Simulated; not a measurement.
`C/N=C\[SiH3]` → `C=NC` + `[SiH2]` at 700 K and 1 bar (silylene formation by 1,1-elimination).

Isolated molecules relaxed with PBE0-D4/def2-TZVP; ΔE leaves out vibrations. CCSD(T)/CBS is the MP2 limit (def2-TZVPP, def2-QZVPP) plus CCSD(T) − MP2 in def2-TZVPP, frozen cores. This one scheme is used for every species.

| species | CCSD(T)/CBS energy (Eh) | H − E (kJ/mol) | S (J/(mol·K)) |
| --- | --- | --- | --- |
| `C/N=C\[SiH3]` | -424.05135 | 290.7 | 426.9 |
| `C=NC` | -133.77870 | 225.1 | 327.9 |
| `[SiH2]` | -290.19011 | 56.3 | 240.4 |

H − E and S are ideal-gas, rigid-rotor, harmonic terms from PBE0-D4/def2-TZVP. 1 Eh = 2625.50 kJ/mol, R = 8.31446 J/(mol·K).

**Question.** By hand: ΔE, ΔH, ΔS and ΔG.

**Answer.** ΔE = (-133.77870) + (-290.19011) − (-424.05135) = 0.08254 Eh = 216.7 kJ/mol. Δ(H − E) = 225.1 + 56.3 − 290.7 = -9.3, so ΔH = 207.4 kJ/mol. ΔS = 327.9 + 240.4 − 426.9 = 141.4 J/(mol·K). ΔG = 207.4 − 700 × (141.4)/1000 = 108.4 kJ/mol.

**Question.** By hand: the equilibrium constant, and the temperature at which ΔG would vanish if ΔH and ΔS stayed fixed.

**Answer.** log₁₀ K = −ΔG/(RT ln 10) = -8.1. ΔG = 0 at ΔH/ΔS = 1467 K.

The number of gas molecules changes by +1, which sets the sign of ΔS. A doubt of 5 kJ/mol in ΔE shifts log₁₀ K by 0.4 here. These are equilibria of isolated gas molecules and say nothing of rates. Largest T1 diagnostic: 0.014 (customary marks: 0.02 for closed shells, 0.045 for open ones).

Wall-clock times of runs on species here (3 to 11 atoms): PBE0-D4/def2-TZVPP single point (3 runs), 0.25 to 3.8 s each; CCSD(T)/def2-TZVPP single point (3 runs), 0.35 s to 8.3 min each; MP2/def2-QZVPP single point (2 runs), 12 to 33 s each; PBE0-D4/def2-TZVP vibrational analysis (3 runs), 0.9 s to 3.1 min each. They ran on 2 threads of Arm Neoverse V1 (where recorded). Some hosts were shared with other jobs. The program was a development build.
